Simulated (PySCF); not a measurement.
## Field gradients at the hydrogen positions

Compound: C4H10Cl2OSi2.
Cartesian coordinates in Å at the GFN2-xTB level; atoms count from 1:
```
atom  x, y, z in Å
C1     3.030    0.912   -0.390
C2     1.889    0.484   -0.895
O3     1.164   -0.500   -0.305
Si4   -0.395   -0.936   -0.487
Cl5   -0.845   -1.070   -2.456
C6    -1.589    0.258    0.369
Si7   -1.409    2.079   -0.167
C8    -0.375   -2.680    0.290
Cl9   -2.041   -3.219    0.619
H10    3.423    0.508    0.526
H11    3.598    1.677   -0.884
H12    1.472    0.874   -1.815
H13   -1.439    0.199    1.447
H14   -2.614   -0.066    0.191
H15   -0.064    2.552    0.172
H16   -2.411    2.866    0.556
H17   -1.623    2.200   -1.609
H18    0.152   -2.700    1.241
H19    0.067   -3.428   -0.364
```

Level: PBE0/pcSseg-1 (PySCF, non-relativistic); Q(2H) = 0.00286 b; rigid geometry, the same for H and D, with no vibrational averaging.

Question: Rank these positions by the coupling χzz of a deuteron there, largest first.
A. H15 (Si–H hydrogen)
B. H13 (methylene hydrogen)
C. H11 (vinylic hydrogen)
D. H18 (methylene hydrogen)

Answer: C (232 kHz), B (215 kHz), D (210 kHz), A (107 kHz).

Q: Tabulate Vzz, the asymmetry η and χzz = 234.96 MHz × Q × Vzz for every hydrogen position.

A: 
```tsv
atom	bonded to	bond length (Å)	Vzz (au)	η	χzz (kHz)
H10	C1	1.075	0.3419	0.06	230
H11	C1	1.073	0.3457	0.07	232
H12	C2	1.083	0.3130	0.12	210
H13	C6	1.090	0.3194	0.01	215
H14	C6	1.089	0.3191	0.01	214
H15	Si7	1.465	0.1594	0.01	107
H16	Si7	1.464	0.1620	0.01	109
H17	Si7	1.463	0.1622	0.01	109
H18	C8	1.087	0.3122	0.06	210
H19	C8	1.088	0.3091	0.07	208
```

Q: Average by the element that carries the hydrogen.

A: on C: 217 kHz over 7 positions, mean bond length 1.084 Å; on Si: 108 kHz over 3 positions, mean bond length 1.464 Å.

Q: How does χzz go with the bond length over the 7 C–H bonds?

A: A straight-line fit has a slope of -12.7 kHz for each 0.01 Å, with a correlation coefficient of -0.87, over lengths from 1.073 to 1.090 Å. The longer bonds have the smaller couplings here.

Q: A static deuteron (I = 1) shows a doublet split by (3/2)χ, (3/4)χ(1 + η) and (3/4)χ(1 − η) with the field along z, y and x of the gradient. What are these for H18?

A: With |χ| = 209.8 kHz and η = 0.062: 315, 167 and 148 kHz, to first order and without motion.

Isolated species at its GFN2-xTB geometry (one conformer only). GFN2-xTB bond lengths can be off by several hundredths of an ångström, more for odd bonds, and the gradients follow them. These gradients aren't converged with respect to the basis.

The run behind these numbers computed NMR shieldings as well. The run took 90 s of wall time on one thread of an Arm Neoverse V1 (shared host), and the process peaked at 1.1 GiB of memory.
